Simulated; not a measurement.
Consider the formal exchange of groups at the Se–Ge bond: `C[Se][GeH2][OH]` + `[F][GaH][F]` → `C[Se][Ga]([F])[F]` + `[OH][GeH3]`.

Gas-phase electronic energies from the program, PBE0-D4/def2-TZVP geometries. CCSD(T)/CBS adds triple-zeta CCSD(T) − MP2 to the extrapolated MP2 energy (def2 sets, frozen cores). For Ga, Ge, Se outer-core shells are correlated without core-valence functions, which leaves a few kJ/mol of doubt a bond. Scalar relativity is left out up to krypton. One conformer a species, not always the lowest.

`C[Se][GeH2][OH]`:

```xyz
10

C    -0.310    1.757   -0.214
Se    0.542    0.797    1.265
Ge   -0.056   -1.348    0.550
O     0.675   -1.693   -1.039
H    -1.392    1.654   -0.156
H     0.060    1.381   -1.165
H    -0.035    2.804   -0.101
H     0.450   -2.331    1.621
H    -1.559   -1.465    0.270
H     1.625   -1.556   -1.031
```

`[F][GaH][F]`:

```xyz
4

F     0.563    0.523    1.499
Ga   -0.048    0.065   -0.064
F     0.245   -1.616   -0.410
H    -0.760    1.028   -1.025
```

`C[Se][Ga]([F])[F]`:

```xyz
8

C    -0.842    1.181   -0.106
Se    0.522    0.643    1.202
Ga    1.063   -1.353    0.239
F     0.252   -1.910   -1.204
F     2.271   -2.451    0.841
H    -1.600    0.410   -0.208
H    -1.286    2.087    0.301
H    -0.379    1.393   -1.066
```

`[OH][GeH3]`:

```xyz
6

O    -0.993    0.774   -0.546
Ge    0.396   -0.080    0.176
H    -1.728    0.188   -0.738
H     1.439    1.017    0.401
H     0.912   -1.159   -0.796
H    -0.025   -0.739    1.504
```

| level | ΔE (kJ/mol) |
| --- | --- |
| HF/def2-TZVPP | -30.4 |
| HF/def2-QZVPP | -30.0 |
| SCS-MP2/def2-QZVPP | -24.2 |
| HF/CBS(def2) | -30.0 |

Task: What does CCSD(T)/CBS give? (An estimate is asked.)

Result: Computed: -25.1 kJ/mol. The listed levels differ from it by -5.3, -4.9, 0.9, -4.9 kJ/mol.

Largest T1 diagnostic among the species: 0.015.

In def2-TZVPP, CCSD(T) changes the Hartree–Fock value by +5.4 kJ/mol (the triples alone add +0.8 kJ/mol) and MP2 changes it by +7.7 kJ/mol.

CCSD(T)/CBS has its own doubt, a few kJ/mol and more with outer-core shells, so smaller differences from it don't rank the levels.

Wall times of runs on species here (4 to 10 atoms): PBE0-D4/def2-TZVPP single point (4 runs), 0.4 to 4.6 s each; PBE0-D4/def2-TZVP vibrational analysis (3 runs), 9 s to 3 min each; PBE0-D4/def2-TZVP relaxation (4 runs), 2.2 s to 3.8 min each; MP2/def2-QZVPP single point (2 runs), 23 to 27 s each; CCSD(T)/def2-QZVPP single point (2 runs), 29 to 33 s each; CCSD(T)/def2-TZVPP single point (4 runs), 2.5 s to 5 min each. They ran on 4 threads of various Arm Neoverse and Intel Xeon processors. The hosts were shared, and the program was a development build.
